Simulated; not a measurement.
A set of 12 reactions (hydrogenolysis), with CCSD(T)/CBS values in kJ/mol:

```json
{"reaction": "`CCOC(=O)C(C)CC` + H₂ → `CCOC=O` + `CCCC`", "ΔE": "-25.2"}
{"reaction": "`NC(S)C[SiH3]` + H₂ → `CC(N)S` + SiH₄", "ΔE": "-24.0"}
{"reaction": "`O[SiH2][Si](F)(Cl)Cl` + H₂ → `O[SiH2][SiH](Cl)Cl` + H–F", "ΔE": "117.4"}
{"reaction": "`CC(C)[O][Ge][O]C(C)C` + H₂ → `CCC` + `CC(C)[O][Ge][OH]`", "ΔE": "-78.3"}
{"reaction": "`FB1C=NC1` + H₂ → `B1C=NC1` + H–F", "ΔE": "117.5"}
{"reaction": "`C=NCS[SiH3]` + H₂ → `CS[SiH3]` + `C=N`", "ΔE": "-66.6"}
{"reaction": "`C[SiH](O)O[SiH2]O` + H₂ → `C[SiH2]O` + `O[SiH2]O`", "ΔE": "118.7"}
{"reaction": "`F[SiH2]C#C[SiH2]Cl` + H₂ → `[SiH3]C#C[SiH2]Cl` + H–F", "ΔE": "110.1"}
{"reaction": "`BB1CN1` + H₂ → `B1CN1` + BH₃", "ΔE": "-14.0"}
{"reaction": "`C=C(S)[CH2][GaH2]` + H₂ → `C=C[CH2][GaH2]` + H₂S", "ΔE": "-50.8"}
{"reaction": "`BS[SiH2]C` + H₂ → `BS[SiH3]` + CH₄", "ΔE": "-20.5"}
{"reaction": "`CCC(C(C)=O)C(C)=O` + H₂ → `CC(=O)C(C)C(C)=O` + CH₄", "ΔE": "-67.0"}
```

Calculated with an electronic-structure code (gas phase, PBE0-D4/def2-TZVP geometries, no zero-point term in ΔE). CBS: MP2 limit from def2 TZ/QZ plus the TZ coupled-cluster correction, frozen cores. This one scheme is used for every species. DFT in def2-TZVPP. B3LYP here is the variant with VWN-RPA as its local correlation; programs differ in this. For Ga, Ge outer-core shells are correlated without core-valence functions, which leaves a few kJ/mol of doubt a bond. Scalar relativity is left out up to krypton. Each species was taken in one conformer, which may not be the lowest. Close contacts that the SMILES don't draw, and that count in the energies: N···B 2.03 Å in `FB1C=NC1`; N···B 1.89 Å in `B1C=NC1`; Ga···S 2.69 Å in `C=C(S)[CH2][GaH2]`.

Task: Give the mean, mean absolute and largest difference (level minus CCSD(T)/CBS, kJ/mol) for: PBE0-D4, B3LYP-D4, ωB97X-V, B2PLYP, PBE0, B3LYP, HF/def2-TZVPP, MP2/def2-TZVPP, SCS-MP2/def2-TZVPP, CCSD(T)/def2-TZVPP, HF/def2-QZVPP, SCS-MP2/def2-QZVPP, HF/CBS(def2), MP2/CBS(def2). (Estimate.)

Result: Computed: 
```tsv
level	mean	mean absolute	largest
PBE0-D4	-1.3	4.0	10.3
B3LYP-D4	1.6	4.5	10.4
ωB97X-V	0.2	2.2	7.4
B2PLYP	-4.0	6.5	-13.4
PBE0	-7.3	8.5	-16.3
B3LYP	-8.7	10.8	-23.6
HF/def2-TZVPP	-16.8	19.7	-33.2
MP2/def2-TZVPP	3.1	3.5	7.1
SCS-MP2/def2-TZVPP	-0.7	2.9	-8.3
CCSD(T)/def2-TZVPP	-0.8	1.6	3.5
HF/def2-QZVPP	-16.5	20.1	-33.4
SCS-MP2/def2-QZVPP	-0.2	2.6	-7.2
HF/CBS(def2)	-16.4	20.1	-33.5
MP2/CBS(def2)	3.9	4.6	7.5
```

The largest T1 diagnostic in the set is 0.015, for `B1C=NC1` (customary mark 0.02).

CCSD(T)/CBS is a level of theory with its own doubt, and the functionals carry their triple-zeta basis error, so these figures describe this set and don't rank the functionals.

Wall-clock times of runs on species here (2 to 23 atoms): PBE0-D4/def2-TZVPP single point (34 runs), 0.05 to 16 s each on 2 to 5 threads, plus one NVIDIA H100 GPU for 6 of the runs; wB97X-V/def2-TZVPP single point (34 runs), 0.15 to 21 s each on 2 to 5 threads, plus one NVIDIA H100 GPU for 6 of the runs; PBE0-D4/def2-TZVP relaxation (34 runs), 0.15 s to 2.1 min each on 2 to 5 threads, plus one NVIDIA H100 GPU for 6 of the runs; PBE0-D4/def2-TZVP vibrational analysis (26 runs), 0.15 s to 5.9 min each on 2 to 4 threads. They ran on various AMD EPYC, Arm Neoverse and Intel Xeon processors (where recorded). Some hosts and some GPUs were shared, so the times are rough. The program was a development build.
